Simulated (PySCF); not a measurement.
C4H9O, doublet, at a GFN2-xTB geometry. Base run: PySCF with PBE0/STO-3G.

Input for PySCF:
```python
from pyscf import gto, scf, dft

mol = gto.Mole()
mol.atom = '''
    C     2.34449256   -0.09813638   -0.00073337
    C     0.88937594   -0.48778015   -0.21704361
    C    -0.04543918    0.71839659   -0.09204646
    C    -1.50354472    0.27416734   -0.25316904
    O    -2.00858632   -0.48751152    0.68447693
    H     2.65776752    0.64052160   -0.73593568
    H     2.48402591    0.32489821    0.99135532
    H     2.98696168   -0.97020344   -0.09670548
    H     0.58443175   -1.23051715    0.52249205
    H     0.77427526   -0.93476375   -1.20784599
    H     0.08186284    1.16614618    0.89499254
    H     0.19852652    1.46432205   -0.85103369
    H    -2.14713345    1.18699457   -0.35187235
    H    -1.66133505   -0.18719037   -1.26330719
'''
mol.basis = 'sto-3g'
mol.spin = 1
mol.verbose = 4
mol.build()

mf = dft.UKS(mol)
mf.xc = 'pbe0'
mf.kernel()
mf.analyze()
```

The base run was repeated with changes; each row names its change, and settings that it needs were set with it.

```json
[
 {"change": "base", "ΔE vs base (mEh)": "0.000", "fitting functions": "-", "dipole (D)": "1.23"},
 {"change": "auxbasis = autoaux", "ΔE vs base (mEh)": "-7.002", "fitting functions": "393", "dipole (D)": "1.23"},
 {"change": "auxbasis = def2-universal-jfit", "ΔE vs base (mEh)": "-1.389", "fitting functions": "344", "dipole (D)": "1.22"},
 {"change": "auxbasis = cc-pvtz-ri", "ΔE vs base (mEh)": "-1.338", "fitting functions": "675", "dipole (D)": "1.23"},
 {"change": "auxbasis = even-tempered beta=2.0", "ΔE vs base (mEh)": "-6.964", "fitting functions": "295", "dipole (D)": "1.23"},
 {"change": "auxbasis = cc-pvqz-jkfit", "ΔE vs base (mEh)": "-0.151", "fitting functions": "989", "dipole (D)": "1.23"},
 {"change": "auxbasis = even-tempered beta=1.6", "ΔE vs base (mEh)": "-6.669", "fitting functions": "413", "dipole (D)": "1.23"},
 {"change": "auxbasis = def2-svp-ri", "ΔE vs base (mEh)": "-13.564", "fitting functions": "366", "dipole (D)": "1.22"},
 {"change": "auxbasis = def2-tzvp-ri", "ΔE vs base (mEh)": "-1.158", "fitting functions": "515", "dipole (D)": "1.23"},
 {"change": "auxbasis = cc-pvdz-jkfit", "ΔE vs base (mEh)": "-0.294", "fitting functions": "557", "dipole (D)": "1.23"}
]
```

A fitting set is made for a task (jfit for Coulomb, jkfit for Coulomb and exchange, ri for correlation) and for a family of orbital bases.

Open shells are given as the SCF converged; they aren't shown to be the lowest states, and a large step between rows can be another state.
